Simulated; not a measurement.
The gradient vanishes at this geometry of LaOF.

```xyz
3

La     0.0000     0.0000     0.1204
O      0.0000     0.0000     2.0941
F      0.0000     0.0000    -2.2145
```
Charge 0, spin multiplicity 1.

**Question.** Is this stationary point a minimum or a saddle point for PBE/def2-TZVP with def2 ECPs, restricted as run? Give the evidence from the Hessian.

**Answer.** Saddle of order 2, 170i, 170i cm⁻¹. Vibrational wavenumbers (cm⁻¹): 170i, 170i, 405, 734. The lowest imaginary mode moves mainly O2, F3. Stepping along it and relaxing lowers the energy by 22.3 kcal/mol: the bonds are kept, in a shape that is bent, 108° (that point against this one: F–La 2.18 against 2.33 Å; sorted bond angles differing by up to 72°), and the point group is then Cs (minimum). Spin–orbit coupling is left out, which matters for heavy atoms.
